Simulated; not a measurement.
InEt2(NMe2) (C₆H₁₆InN), relaxed as a singlet with RKS PBE0-D4/def2-SVP, starting from the GFN2-xTB geometry. Force threshold 0.03 eV/Å.

In the def2 sets In takes a core potential; there is no spin–orbit coupling.

Start:

Cartesian coordinates in Å:
```
In -0.1846 0.0930 -0.4846
C -0.6365 2.2680 -1.0441
C -1.5933 2.8707 -0.0266
H -1.0787 2.2741 -2.0419
H 0.2972 2.8325 -1.0778
H -1.8103 3.9145 -0.2688
H -2.5376 2.3239 -0.0096
H -1.1646 2.8351 0.9760
C -1.3103 -1.8143 -1.0732
C -0.4968 -2.7458 -1.9599
H -2.2255 -1.5004 -1.5805
H -1.5873 -2.3131 -0.1415
H -1.0645 -3.6504 -2.1928
H -0.2375 -2.2591 -2.9011
H 0.4278 -3.0462 -1.4638
N 0.9450 -0.1090 1.2820
C 1.4650 -1.4039 1.6445
C 1.8280 0.9555 1.6897
H 2.4855 -1.5759 1.2642
H 0.8047 -2.1790 1.2483
H 1.5001 -1.5065 2.7376
H 1.4375 1.9071 1.3215
H 1.8800 1.0041 2.7861
H 2.8568 0.8250 1.3161
```

```json
{"step": "1", "energy (eV)": "-13131.0450", "largest force component (eV/Å)": "1.046", "SCF passes": "18"}
{"step": "2", "energy (eV)": "-13131.2508", "largest force component (eV/Å)": "0.531", "SCF passes": "19"}
{"step": "3", "energy (eV)": "-13131.3256", "largest force component (eV/Å)": "0.310", "SCF passes": "20"}
{"step": "4", "energy (eV)": "-13131.3402", "largest force component (eV/Å)": "0.161", "SCF passes": "19"}
{"step": "5", "energy (eV)": "-13131.3443", "largest force component (eV/Å)": "0.070", "SCF passes": "19"}
{"step": "6", "energy (eV)": "-13131.3478", "largest force component (eV/Å)": "0.038", "SCF passes": "19"}
{"step": "7", "energy (eV)": "-13131.3486", "largest force component (eV/Å)": "0.010", "SCF passes": "20"}
{"step": "8", "energy (eV)": "-13131.3493", "largest force component (eV/Å)": "0.035", "SCF passes": "19"}
{"step": "9", "energy (eV)": "-13131.3497", "largest force component (eV/Å)": "0.047", "SCF passes": "19"}
{"step": "10", "energy (eV)": "-13131.3502", "largest force component (eV/Å)": "0.049", "SCF passes": "20"}
{"step": "11", "energy (eV)": "-13131.3505", "largest force component (eV/Å)": "0.040", "SCF passes": "19"}
{"step": "12", "energy (eV)": "-13131.3506", "largest force component (eV/Å)": "0.044", "SCF passes": "20"}
{"step": "13", "energy (eV)": "-13131.3507", "largest force component (eV/Å)": "0.032", "SCF passes": "15"}
{"step": "14", "energy (eV)": "-13131.3508", "largest force component (eV/Å)": "0.013", "SCF passes": "14"}
```

Force components are those of the run's own axes.

End:

Cartesian coordinates in Å:
```
In -0.4601 0.0708 -0.4593
C -0.7830 2.1579 -0.9839
C -1.4493 2.9689 0.1242
H -1.3776 2.1965 -1.9106
H 0.2068 2.5776 -1.2310
H -1.5728 4.0284 -0.1612
H -2.4538 2.5876 0.3717
H -0.8636 2.9549 1.0580
C -1.2900 -1.8417 -1.0840
C -0.3126 -2.7029 -1.8784
H -2.2061 -1.6500 -1.6645
H -1.6070 -2.3613 -0.1643
H -0.7541 -3.6773 -2.1517
H -0.0033 -2.2196 -2.8193
H 0.6079 -2.9164 -1.3115
N 0.9871 -0.1495 0.9835
C 1.3361 -1.4116 1.5678
C 1.7527 0.9428 1.5095
H 2.4015 -1.6804 1.3968
H 0.7247 -2.2275 1.1502
H 1.1877 -1.4245 2.6696
H 1.4681 1.8952 1.0343
H 1.6156 1.0701 2.6057
H 2.8450 0.8119 1.3485
```

By distances, no bond broke or formed. The bond that changes most is In1–C9, from 2.29 to 2.18 Å (atoms count from 1).

The force fell under the threshold at step 7, but the optimiser went on and released 0.002 eV more. No frequencies were taken in this run, so the end may be a saddle point.

It took 53 s on 4 threads of Intel Xeon 6975P-C on a shared host, peak host memory 0.74 GiB.
